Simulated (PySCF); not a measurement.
C₄H₉NO₂Si (charge +1 and doublet state).
SMILES with atom numbers: `[O+:1]=[CH:2][O:3][CH2:4]/[CH:5]=[N:6]\[CH2:7][SiH3:8]` (hydrogens: H9 on C2; H10, H11 on C4; H12 on C5; H13, H14 on C7; H15, H16, H17 on Si8)

Cartesian coordinates in Å at the GFN2-xTB level; atoms count from 1:
```xyz
17
C4H9NO2Si angstrom
O     -1.3193    1.0319    0.9827
C     -2.4615    0.8444    0.6477
O     -2.8304   -0.1458   -0.1255
C     -1.7517   -0.9149   -0.6541
C     -0.5842   -0.9514    0.3116
N      0.6231   -0.8230   -0.0086
C      1.4290   -0.1229   -0.8166
Si     2.7490    0.7684    0.5196
H     -3.3172    1.4568    0.9540
H     -1.4426   -0.4843   -1.6140
H     -2.1433   -1.9248   -0.8091
H     -0.7984   -1.3680    1.2932
H      2.0548   -0.7502   -1.4434
H      0.9827    0.7253   -1.3372
H      3.5943    1.5041   -0.4169
H      1.8538    1.5618    1.3511
H      3.3549   -0.3952    1.1556
```

The hyperfine couplings belong to this conformer and change with its torsions.

Theory: PySCF 2.14.0, UKS B3LYP, pcH-1 on C H N O Si, non-relativistic, mean-field spin-orbit, GIAO. One conformer (not necessarily the lowest) at the GFN2-xTB geometry, without solvent, vibrations or thermal averaging. Couplings are sensitive to structure, and on GFN2-xTB geometries they can be far from those on DFT ones, by a factor of two or more for some ions and for spin on atoms past the first row. The frame is twisted about the C5–N6 bond at this geometry (dihedral C4–C5–N6–C7 = 40°); couplings at other torsion angles weren't computed. Stability of the SCF solution: not tested.

Principal values of hyperfine tensors in MHz (contact, dipolar and spin–orbit terms together), for some of the nuclei:

```
atom  isotope      A1      A2      A3
 H12       1H   86.93   91.65  107.95
  N6      14N   51.47   54.84  135.03
 Si8     29Si  -96.83  -37.39  -35.95
  C4      13C   45.56   46.34   67.42
 H15       1H   37.62   40.46   45.25
  C7      13C   16.97   21.90   67.57
  C5      13C  -30.10  -21.50   -1.81
 H13       1H    4.72    8.71   23.56
```

**Question.** Give the isotropic coupling of each nucleus in MHz and in mT (g = 2.0033), and the anisotropic part.

**Answer.** a_iso is a third of the trace, T = A − a_iso, and a(mT) = a(MHz)/(g × 13.996). The tensors hold a spin–orbit part: the run splits a_iso into a_FC + a_SO, and T includes its anisotropic share.

| atom | a_iso (MHz) | a_FC | a_SO | a_iso (mT) | T1 | T2 | T3 |
| --- | --- | --- | --- | --- | --- | --- | --- |
| H12 | 95.51 | 95.51 | 0.00 | 3.406 | -8.58 | -3.86 | 12.44 |
| N6 | 80.45 | 80.46 | -0.02 | 2.869 | -28.97 | -25.61 | 54.58 |
| Si8 | -56.72 | -56.81 | 0.09 | -2.023 | -40.11 | 19.34 | 20.77 |
| C4 | 53.11 | 53.11 | -0.01 | 1.894 | -7.55 | -6.76 | 14.31 |
| H15 | 41.11 | 41.11 | 0.01 | 1.466 | -3.49 | -0.65 | 4.14 |
| C7 | 35.48 | 35.45 | 0.03 | 1.265 | -18.51 | -13.58 | 32.09 |
| C5 | -17.80 | -17.78 | -0.03 | -0.635 | -12.30 | -3.70 | 16.00 |
| H13 | 12.33 | 12.32 | 0.01 | 0.440 | -7.61 | -3.62 | 11.23 |

**Question.** What spin density at the nucleus of H15 lies behind its contact coupling (g_N = 5.58569)?

**Answer.** a_FC = (2μ0/3) gₑ μB g_N μN ρ(0)/(2S·h) = 800.24 MHz × g_N × ρ(0)/(2S), with ρ in bohr⁻³. With a_FC = 41.11 MHz and 2S = 1, ρ(0) = 0.009196 bohr⁻³. In magnitude that is 2.9 % of the 1/π = 0.318 of a free hydrogen atom.

**Question.** H14 (1H, g_N = 5.58569) isn't in the table. Its spin density at the nucleus is 0.02934 bohr⁻³. What is its contact coupling?

**Answer.** By the same relation, a_FC = 131.1 MHz. Its full tensor has the principal values 122.83, 126.33, 144.28 MHz.

**Question.** Which nucleus of the table has the largest anisotropic coupling, and what is its form?

**Answer.** N6: -29.0, -25.6, 54.6 MHz, nearly axial, close to the ratio −1:−1:+2, the form that spin in one p orbital centred on that nucleus gives.

**Question.** In a single crystal, with the field along each principal axis of the tensor of Si8 in turn, what first-order splitting does this nucleus give (isotropic g, quadrupole terms neglected)?

**Answer.** 2 lines (I = 1/2), spaced by |A_i|/(g × 13.996): 3.45, 1.33, 1.28 mT along the axes of A1, A2 and A3.

The SMILES draws the unpaired electron on O1; the largest computed Mulliken spin population is on N6 (0.56 against 0.01).

The PySCF run behind this (17 atoms in its input) took 91 s (wall time) on one thread of Arm Neoverse V2, with a peak memory of 0.97 GiB. The host was shared, so the time is rough.
